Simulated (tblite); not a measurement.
Record of a relaxation.

Species: C₆H₄BClO.
Numbering: `[CH:1]#[C:2][C:3]1=[CH:4][O:5]/[C:6](=[CH:7]\[Cl:8])[BH:9]1` (hydrogens: H10 on C1; H11 on C4; H12 on C7; H13 on B9)

Computed with GFN2-xTB (tblite), gas phase: L-BFGS steps from a force-field or distance-geometry start until the largest atomic force falls under 0.01 eV/Å. 11 of its 44 geometries are shown.

Step 0: E = -669.7676 eV, largest atomic force 3.655 eV/Å
```
atom  x, y, z in Å  |  force x, y, z in eV/Å
C1     -3.469   -0.290    0.602   -1.437   0.000   0.212
C2     -2.289   -0.288    0.422    1.848  -0.308  -0.182
C3     -0.853   -0.302    0.231   -2.644   2.521   0.114
C4     -0.106   -1.384    0.182    1.676  -0.977  -0.065
O5      1.241   -1.107   -0.015   -0.347  -0.446  -0.016
C6      1.412    0.267   -0.139   -0.357  -0.410   0.130
C7      2.587    0.869   -0.347    0.639  -1.090   0.011
Cl8     4.068   -0.067   -0.490   -0.608   0.709   0.034
B9      0.041    0.948    0.018   -0.903   0.415   0.115
H10    -4.530   -0.283    0.757    0.802   0.034  -0.132
H11    -0.487   -2.400    0.309    0.829   0.261  -0.163
H12     2.640    1.941   -0.420    0.256  -0.109  -0.049
H13    -0.258    2.097   -0.006    0.245  -0.599  -0.008
```

Step 4: E = -670.0090 eV, largest atomic force 0.594 eV/Å
```
atom  x, y, z in Å  |  force x, y, z in eV/Å
C1     -3.473   -0.290    0.602    0.196  -0.003  -0.031
C2     -2.284   -0.301    0.425   -0.125  -0.127   0.056
C3     -0.888   -0.260    0.229   -0.263   0.182  -0.005
C4     -0.092   -1.360    0.183    0.035  -0.061   0.024
O5      1.229   -1.121   -0.016   -0.220   0.135  -0.007
C6      1.398    0.258   -0.134   -0.185  -0.077   0.051
C7      2.591    0.833   -0.344   -0.182  -0.155   0.058
Cl8     4.051   -0.040   -0.490    0.052   0.111  -0.021
B9      0.010    0.953    0.023    0.032   0.024  -0.009
H10    -4.510   -0.282    0.754   -0.045  -0.001   0.000
H11    -0.441   -2.387    0.300    0.525   0.260  -0.096
H12     2.653    1.916   -0.422    0.111  -0.351  -0.002
H13    -0.248    2.083   -0.007    0.070   0.063  -0.019
```

Step 9: E = -670.0506 eV, largest atomic force 0.102 eV/Å
```
atom  x, y, z in Å  |  force x, y, z in eV/Å
C1     -3.485   -0.291    0.604   -0.045  -0.010   0.008
C2     -2.297   -0.319    0.433    0.014   0.026  -0.003
C3     -0.905   -0.247    0.228   -0.092  -0.006   0.015
C4     -0.098   -1.343    0.183    0.010  -0.016   0.006
O5      1.211   -1.106   -0.017    0.006  -0.025  -0.003
C6      1.380    0.259   -0.130    0.047   0.024  -0.008
C7      2.583    0.804   -0.337    0.080   0.060  -0.020
Cl8     4.061   -0.035   -0.493   -0.054  -0.060   0.011
B9     -0.001    0.968    0.023   -0.066  -0.047   0.015
H10    -4.523   -0.286    0.755    0.006  -0.023  -0.001
H11    -0.363   -2.385    0.289    0.028   0.041  -0.009
H12     2.667    1.875   -0.422    0.042   0.039  -0.003
H13    -0.233    2.105   -0.012    0.025  -0.002  -0.008
```

Step 13: E = -670.0530 eV, largest atomic force 0.071 eV/Å
```
atom  x, y, z in Å  |  force x, y, z in eV/Å
C1     -3.492   -0.293    0.605    0.017  -0.013  -0.001
C2     -2.304   -0.317    0.434   -0.013  -0.021   0.005
C3     -0.912   -0.249    0.230    0.068   0.020  -0.008
C4     -0.097   -1.341    0.184    0.009   0.030  -0.003
O5      1.212   -1.102   -0.018    0.008   0.049  -0.005
C6      1.383    0.265   -0.131   -0.069   0.009   0.007
C7      2.588    0.810   -0.339   -0.042  -0.001   0.007
Cl8     4.055   -0.050   -0.491   -0.033  -0.024   0.004
B9     -0.007    0.965    0.024    0.057   0.034  -0.010
H10    -4.529   -0.291    0.755   -0.025  -0.015   0.003
H11    -0.353   -2.383    0.287   -0.013  -0.019   0.003
H12     2.678    1.882   -0.423    0.048  -0.020  -0.003
H13    -0.227    2.105   -0.014   -0.012  -0.029   0.000
```

Step 17: E = -670.0546 eV, largest atomic force 0.075 eV/Å
```
atom  x, y, z in Å  |  force x, y, z in eV/Å
C1     -3.495   -0.298    0.606    0.016  -0.013  -0.001
C2     -2.306   -0.319    0.435    0.029   0.000  -0.002
C3     -0.912   -0.246    0.231   -0.033  -0.008   0.007
C4     -0.095   -1.337    0.184   -0.003  -0.007  -0.001
O5      1.213   -1.093   -0.019   -0.011  -0.023   0.003
C6      1.379    0.273   -0.131    0.018  -0.002  -0.002
C7      2.586    0.812   -0.339    0.037   0.000  -0.003
Cl8     4.042   -0.066   -0.489   -0.003  -0.035   0.001
B9     -0.006    0.968    0.024   -0.055   0.009   0.006
H10    -4.534   -0.299    0.756    0.052  -0.017  -0.007
H11    -0.346   -2.382    0.286   -0.012   0.030   0.001
H12     2.696    1.881   -0.424    0.002  -0.001   0.000
H13    -0.226    2.105   -0.015   -0.036   0.066   0.000
```

Step 22: E = -670.0568 eV, largest atomic force 0.038 eV/Å
```
atom  x, y, z in Å  |  force x, y, z in eV/Å
C1     -3.491   -0.312    0.606   -0.010  -0.008   0.002
C2     -2.302   -0.324    0.437   -0.007   0.014   0.000
C3     -0.912   -0.240    0.232    0.011   0.029  -0.008
C4     -0.093   -1.328    0.183   -0.002   0.018   0.002
O5      1.213   -1.081   -0.021    0.001   0.021  -0.003
C6      1.375    0.288   -0.132    0.008   0.012   0.001
C7      2.589    0.813   -0.339    0.013  -0.017  -0.002
Cl8     4.021   -0.106   -0.485    0.017  -0.005  -0.002
B9     -0.016    0.982    0.025    0.035   0.007  -0.005
H10    -4.529   -0.319    0.755   -0.024  -0.021   0.005
H11    -0.344   -2.372    0.285   -0.006   0.003   0.001
H12     2.725    1.879   -0.425   -0.018  -0.019   0.003
H13    -0.240    2.121   -0.017   -0.018  -0.033   0.006
```

Step 26: E = -670.0575 eV, largest atomic force 0.024 eV/Å
```
atom  x, y, z in Å  |  force x, y, z in eV/Å
C1     -3.491   -0.318    0.607   -0.006  -0.004   0.001
C2     -2.303   -0.321    0.438   -0.006   0.021  -0.005
C3     -0.912   -0.234    0.231   -0.008  -0.003   0.005
C4     -0.093   -1.322    0.183   -0.005  -0.003  -0.005
O5      1.212   -1.075   -0.022    0.001  -0.023   0.007
C6      1.377    0.293   -0.132    0.007  -0.019  -0.003
C7      2.594    0.809   -0.339    0.001   0.003   0.001
Cl8     4.021   -0.118   -0.485   -0.003   0.017  -0.001
B9     -0.014    0.986    0.024   -0.004   0.000   0.000
H10    -4.529   -0.330    0.755   -0.001  -0.021   0.003
H11    -0.345   -2.366    0.285   -0.006   0.009   0.002
H12     2.729    1.875   -0.425    0.024   0.000  -0.004
H13    -0.249    2.121   -0.016    0.004   0.023   0.000
```

Step 30: E = -670.0578 eV, largest atomic force 0.031 eV/Å
```
atom  x, y, z in Å  |  force x, y, z in eV/Å
C1     -3.493   -0.323    0.607    0.007  -0.004  -0.001
C2     -2.304   -0.314    0.437    0.003  -0.007   0.000
C3     -0.912   -0.229    0.232    0.003   0.008  -0.007
C4     -0.095   -1.319    0.182   -0.012   0.001   0.009
O5      1.211   -1.075   -0.021   -0.016   0.020  -0.003
C6      1.378    0.293   -0.132   -0.013   0.017   0.005
C7      2.596    0.808   -0.339   -0.006  -0.003   0.000
Cl8     4.021   -0.123   -0.485    0.017  -0.001  -0.001
B9     -0.013    0.989    0.024   -0.001   0.004   0.000
H10    -4.531   -0.342    0.757    0.006  -0.012   0.001
H11    -0.347   -2.362    0.285   -0.017  -0.012   0.002
H12     2.738    1.873   -0.426   -0.001  -0.001  -0.001
H13    -0.253    2.125   -0.016    0.029  -0.011  -0.002
```

Step 34: E = -670.0582 eV, largest atomic force 0.026 eV/Å
```
atom  x, y, z in Å  |  force x, y, z in eV/Å
C1     -3.493   -0.328    0.608   -0.006  -0.006   0.001
C2     -2.305   -0.309    0.436   -0.002  -0.014   0.002
C3     -0.914   -0.224    0.230   -0.005   0.000   0.001
C4     -0.100   -1.315    0.183    0.008   0.006  -0.005
O5      1.207   -1.073   -0.021    0.011  -0.010   0.001
C6      1.378    0.294   -0.132    0.012  -0.009  -0.002
C7      2.598    0.805   -0.339    0.007   0.000  -0.001
Cl8     4.024   -0.124   -0.485   -0.020  -0.002   0.003
B9     -0.011    0.993    0.023    0.006   0.001   0.000
H10    -4.530   -0.357    0.758   -0.004  -0.004   0.001
H11    -0.355   -2.359    0.286   -0.006   0.021   0.000
H12     2.744    1.870   -0.427   -0.019  -0.002   0.002
H13    -0.248    2.128   -0.016    0.019   0.018  -0.003
```

Step 39: E = -670.0587 eV, largest atomic force 0.013 eV/Å
```
atom  x, y, z in Å  |  force x, y, z in eV/Å
C1     -3.495   -0.340    0.608    0.006  -0.007   0.000
C2     -2.307   -0.307    0.435    0.002   0.013  -0.002
C3     -0.916   -0.213    0.229    0.008   0.007   0.003
C4     -0.104   -1.307    0.183   -0.004   0.001  -0.003
O5      1.204   -1.072   -0.019   -0.004  -0.001   0.002
C6      1.379    0.295   -0.132   -0.009  -0.003   0.000
C7      2.601    0.802   -0.340   -0.011   0.001   0.003
Cl8     4.023   -0.132   -0.485    0.004  -0.009   0.000
B9     -0.008    1.000    0.022    0.003   0.003  -0.001
H10    -4.532   -0.383    0.761    0.002   0.001  -0.001
H11    -0.368   -2.348    0.287    0.008  -0.008   0.000
H12     2.748    1.866   -0.428   -0.007   0.006   0.000
H13    -0.231    2.138   -0.018    0.003  -0.004  -0.001
```

Step 43: E = -670.0587 eV, largest atomic force 0.009 eV/Å
```
atom  x, y, z in Å  |  force x, y, z in eV/Å
C1     -3.494   -0.342    0.608    0.000  -0.001   0.000
C2     -2.307   -0.305    0.434   -0.001   0.005   0.002
C3     -0.915   -0.212    0.229   -0.004  -0.005  -0.001
C4     -0.105   -1.307    0.183    0.003  -0.002   0.004
O5      1.203   -1.072   -0.019    0.001   0.000  -0.003
C6      1.379    0.294   -0.132    0.004   0.001   0.000
C7      2.600    0.802   -0.339    0.005  -0.001  -0.002
Cl8     4.023   -0.132   -0.484   -0.008   0.003   0.002
B9     -0.007    1.000    0.022   -0.001  -0.002   0.001
H10    -4.531   -0.384    0.761    0.002   0.000  -0.001
H11    -0.367   -2.348    0.287   -0.001   0.002  -0.001
H12     2.745    1.867   -0.428   -0.002  -0.004   0.001
H13    -0.229    2.139   -0.018    0.001   0.004  -0.001
```

Q: Summarise the path.

A: The energy falls by 0.2912 eV from step 0 to step 43; nine tenths of that is first reached at step 5. It falls at every step. The largest force goes from 3.655 to 0.009 eV/Å. Among the bonds C7–Cl8 changes most, from 1.757 to 1.708 Å; the atoms move by 0.083 Å rms after alignment.

Q: Follow the three bonds and two angles with the largest change from start to end.

A: 
```csv
step,E above end (eV),largest force (eV/Å),C7–Cl8 (Å),C3=C4 (Å),C4–O5 (Å),O5–C4–H11 (°),C2–C3–B9 (°)
0,0.2912,3.655,1.757,1.316,1.389,122.7,125.6
2,0.1347,2.233,1.712,1.395,1.353,123.0,129.1
4,0.0497,0.594,1.707,1.359,1.357,119.5,128.8
6,0.0178,0.215,1.703,1.360,1.346,116.6,130.1
7,0.0128,0.154,1.707,1.359,1.345,115.8,130.2
9,0.0081,0.102,1.708,1.362,1.346,115.1,130.1
11,0.0069,0.068,1.706,1.363,1.347,114.9,130.0
13,0.0057,0.071,1.708,1.363,1.346,114.6,130.0
15,0.0048,0.055,1.709,1.363,1.346,114.4,130.1
17,0.0041,0.075,1.707,1.363,1.347,114.5,130.2
19,0.0029,0.091,1.704,1.363,1.346,114.7,130.2
21,0.0021,0.055,1.706,1.363,1.345,114.8,130.2
22,0.0019,0.038,1.708,1.362,1.345,114.7,130.2
24,0.0015,0.036,1.709,1.362,1.344,114.7,130.3
26,0.0013,0.024,1.708,1.362,1.344,114.7,130.5
28,0.0011,0.028,1.707,1.363,1.345,114.7,130.5
30,0.0009,0.031,1.707,1.363,1.344,114.6,130.5
32,0.0007,0.028,1.709,1.362,1.344,114.6,130.5
34,0.0005,0.026,1.709,1.363,1.344,114.7,130.6
36,0.0004,0.030,1.707,1.363,1.345,114.8,130.8
37,0.0002,0.032,1.707,1.363,1.345,114.9,131.0
39,0.0001,0.013,1.708,1.363,1.344,114.9,131.2
41,0.0000,0.012,1.709,1.363,1.344,114.8,131.2
43,0.0000,0.009,1.708,1.363,1.344,114.8,131.2
```

What follows is the cost of the whole relaxation. The run took 0.5 s of wall time on Arm Neoverse N1, one thread, no GPU, shared host.
